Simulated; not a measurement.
The numbers below are computed, except where a source is named.
All-electron atom: He+ in 2s1 (not the ground configuration). Level of theory: scalar-relativistic Kohn-Sham, MS2 meta-GGA, spin-polarised, spherical densities, finite nucleus; open shells are filled with parallel spins first; meta-GGA in the generalised Kohn-Sham scheme; Gaussian nuclear charge, rms radius 1.6755 fm (a radial shooting solver on a logarithmic mesh with Libxc functionals).

X-ray form factor f0, the Fourier transform of the density (f0(0) = 1):

sin(theta)/lambda (1/angstrom)  f0 (electrons)
0.05                                     0.834
0.1                                      0.477
0.15                                     0.172
0.2                                      0.018
0.25                                    -0.020
0.3                                     -0.007
0.4                                      0.030
0.5                                      0.038
0.6                                      0.033
0.8                                      0.019
1                                        0.011
1.25                                     0.005
1.5                                      0.003
2                                        0.001

Time and hardware: the run behind this took 0.08 s of wall time on one thread (processor not recorded).
